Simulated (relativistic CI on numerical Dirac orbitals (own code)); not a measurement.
# Calculated levels, Md14+

Calculated at this level of theory: Dirac-Coulomb-Breit CI, orbitals from a KLI potential per configuration, model QED (radiative potential, 1s self-energy scaled to tabulated hydrogen-like ionisation energies), unscaled Slater integrals (own radial code, finite nucleus).

Configuration list (outside the closed core [Xe] 4f14 5d10): 5f⁶6s²6p, 5f⁸6s, 5f⁶6s²7s. The list is cut by size and lacks configurations that can hold low levels.

```tsv
No.	Configuration	Term	J	E (eV)	%	Lifetime (s)	jj configuration (%)
1	5f⁶6s²6p	⁶F°	1/2	0.0000	32		5f5/2^6 6p1/2 (74)
2	5f⁶6s²6p	⁶D°	1/2	0.6924	36	1.44e-01	5f5/2^5 5f7/2 6p1/2 (79)
3	5f⁶6s²6p	⁸G°	3/2	1.1350	48	2.27e-02	5f5/2^5 5f7/2 6p1/2 (55)
4	5f⁶6s²6p	⁸G°	5/2	1.9129	49	3.61e-02	5f5/2^4 5f7/2^2 6p1/2 (51)
5	5f⁶6s²6p	⁶D°	3/2	2.3641	43	5.40e-03	5f5/2^4 5f7/2^2 6p1/2 (46)
6	5f⁶6s²6p	⁸G°	7/2	2.5866	42	5.56e-02	5f5/2^4 5f7/2^2 6p1/2 (43)
7	5f⁶6s²6p	⁸G°	9/2	3.2079	30	8.46e-02	5f5/2^4 5f7/2^2 6p1/2 (41)
8	5f⁶6s²6p	⁶G°	11/2	3.7322	25	2.16e-01	5f5/2^4 5f7/2^2 6p1/2 (39)
9	5f⁶6s²6p	⁶D°	5/2	3.7505	34	7.94e-03	5f5/2^4 5f7/2^2 6p1/2 (43)
10	5f⁶6s²6p	⁸G°	1/2	3.7972	34	1.70e-03	5f5/2^4 5f7/2^2 6p1/2 (53)
11	5f⁶6s²6p	⁶G°	13/2	4.1355	20	1.31e+00	5f5/2^5 5f7/2 6p1/2 (68)
12	5f⁶6s²6p	⁶D°	7/2	4.5958	23	1.59e-02	5f5/2^4 5f7/2^2 6p1/2 (37)
13	5f⁶6s²6p	⁸D°	9/2	5.1030	26	2.13e-02	5f5/2^4 5f7/2^2 6p1/2 (38)
14	5f⁶6s²6p	⁶F°	3/2	5.1153	32	2.77e-03	5f5/2^4 5f7/2^2 6p1/2 (44)
15	5f⁶6s²6p	⁶F°	11/2	5.1364	24	3.67e-02	5f5/2^5 5f7/2 6p1/2 (43)
16	5f⁶6s²6p	⁶M°	13/2	5.3649	25	1.58e-02	5f5/2^4 5f7/2^2 6p1/2 (68)
17	5f⁶6s²6p	⁴K°	11/2	5.7301	21	1.35e-02	5f5/2^5 5f7/2 6p1/2 (52)
18	5f⁶6s²6p	⁴G°	5/2	5.7430	32	3.30e-03	5f5/2^5 5f7/2 6p1/2 (48)
19	5f⁶6s²6p	⁶D°	1/2	6.0130	28	8.38e-04	5f5/2^4 5f7/2^2 6p1/2 (41)
20	5f⁶6s²6p	⁶I°	7/2	6.0150	22	3.83e-03	5f5/2^5 5f7/2 6p1/2 (42)
21	5f⁶6s²6p	⁶F°	3/2	6.2492	18	2.17e-03	5f5/2^5 5f7/2 6p1/2 (55)
22	5f⁶6s²6p	⁶I°	9/2	6.2543	18	4.50e-03	5f5/2^4 5f7/2^2 6p1/2 (39)
23	5f⁶6s²6p	⁶F°	5/2	6.4318	37	2.84e-03	5f5/2^4 5f7/2^2 6p1/2 (66)
24	5f⁶6s²6p	⁶M°	15/2	6.4381	32	1.42e-02	5f5/2^4 5f7/2^2 6p1/2 (81)
25	5f⁶6s²6p	⁴K°	11/2	6.4817	20	5.85e-03	5f5/2^4 5f7/2^2 6p1/2 (68)
26	5f⁶6s²6p	⁶H°	7/2	7.0157	17	1.92e-02	5f5/2^4 5f7/2^2 6p1/2 (51)
27	5f⁶6s²6p	⁴K°	13/2	7.0430	18	4.72e-03	5f5/2^3 5f7/2^3 6p1/2 (54)
28	5f⁶6s²6p	⁶H°	5/2	7.1794	20	3.63e-03	5f5/2^5 5f7/2 6p1/2 (44)
29	5f⁶6s²6p	⁶M°	17/2	7.1843	25	8.57e-02	5f5/2^4 5f7/2^2 6p1/2 (57)
30	5f⁶6s²6p	⁶H°	9/2	7.1988	15	1.33e-02	5f5/2^4 5f7/2^2 6p1/2 (45)
```

Energies count from the lowest computed level; ° marks odd parity; lifetimes are radiative, by E1, M1, E2, M2 decay to levels of this space only. Filled j subshells are mostly left out of the jj labels.

The mean weight of the leading LS term, summed over parents, in these 30 levels is 28 %, and that of the leading jj configuration (from the same eigenvectors) 52 %, so jj coupling describes them better and the LS labels are nominal.

At this charge energies of transitions that change n are usually good to better than 1 %, and those within a shell (Δn = 0) to a few per cent. Terms inside the open d or f shell come out 10 to 20 % too wide with unscaled integrals. Levels and lines within the n = 5 or 6 shells can be off by up to 10 % or somewhat more, and those that change n by about 2 %, since core polarisation is missing.

LS names give the leading component of a level, which can be under half, so a name can repeat, a term be missing and a line seem to break the LS rules.

The calculation behind this needed 2.1 s (wall time) on one thread (processor not recorded).
